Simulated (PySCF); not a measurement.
## Finite-field polarisability of Rh²⁺ (rhodium, charge +2)

[Kr] 4d7, high-spin 4F determinant. Computed with PySCF 2.14 in aug-cc-pVDZ-PP with ECP28MDF (5s5p4d2f, 54 functions), with scalar relativity through the core potential. Frozen: 4s2 4p6. Energy changes in a uniform field (μhartree):

| axis | F (au) | HF | MP2 | CCSD | CCSD(T) |
| --- | --- | --- | --- | --- | --- |
| x | 0.0056 | -101.097 | -105.049 | -105.267 | -105.833 |
| x | 0.0112 | -404.477 | -420.305 | -421.182 | -423.448 |
| y | 0.0056 | -101.097 | -105.049 | -105.267 | -105.833 |
| y | 0.0112 | -404.477 | -420.305 | -421.182 | -423.448 |
| z | 0.0056 | -101.101 | -105.054 | -105.272 | -105.838 |
| z | 0.0112 | -404.540 | -420.385 | -421.266 | -423.535 |

Problem. Derive α along x at CCSD(T) from the two fields.

Solution. With ΔE = −αF²/2 − γF⁴/24, α = −(16 ΔE(F) − ΔE(2F))/(6F²) = 6.749 bohr³.

Problem. And the mean polarisability at each level?

Solution. HF 6.447, MP2 6.699, CCSD 6.713, CCSD(T) 6.749 bohr³.

A double-zeta set is small for polarisabilities.
